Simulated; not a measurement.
All-electron atom: Bk in [Rn] 5f10 7p1 (not the ground configuration). All-electron calculation, Dirac Kohn-Sham, PBEsol, spin-unpolarised, spherical densities, finite nucleus; open shells fill j = l - 1/2 first; Fermi nuclear charge, rms radius 5.82 fm (estimated from 0.836 A^(1/3) + 0.57 fm). Program: a radial shooting solver on a logarithmic mesh with Libxc functionals.

Unscreened Slater integrals over Kohn-Sham orbitals (cm^-1). Large and small components are both included.

integral          value
F0(5f7/2,5f7/2)  146680
F2(5f7/2,5f7/2)   68941
F4(5f7/2,5f7/2)   44072
F6(5f7/2,5f7/2)   32059
F0(5f7/2,7p1/2)   43227
G4(5f7/2,7p1/2)  1631.4
F0(5f7/2,5f5/2)  151740
F2(5f7/2,5f5/2)   71834
F4(5f7/2,5f5/2)   46034
G2(5f7/2,5f5/2)   71715
G4(5f7/2,5f5/2)   45979
G6(5f7/2,5f5/2)   33486
F0(5f7/2,6p3/2)  120520
F2(5f7/2,6p3/2)   51986
G2(5f7/2,6p3/2)   35929
G4(5f7/2,6p3/2)   25764
F0(7p1/2,7p1/2)   33304
F0(7p1/2,5f5/2)   43467
G2(7p1/2,5f5/2)  1591.9
F0(7p1/2,6p3/2)   42877
G2(7p1/2,6p3/2)  1736.2
F0(5f5/2,5f5/2)  157120
F2(5f5/2,5f5/2)   75027
F4(5f5/2,5f5/2)   48216
F0(5f5/2,6p3/2)  123520
F2(5f5/2,6p3/2)   52484
G2(5f5/2,6p3/2)   34953
G4(5f5/2,6p3/2)   25301
F0(6p3/2,6p3/2)  109740
F2(6p3/2,6p3/2)   59426

Time and hardware: the calculation behind this took 0.99 s of wall time on one thread of Arm Neoverse V2. The host was shared, so the time is rough.
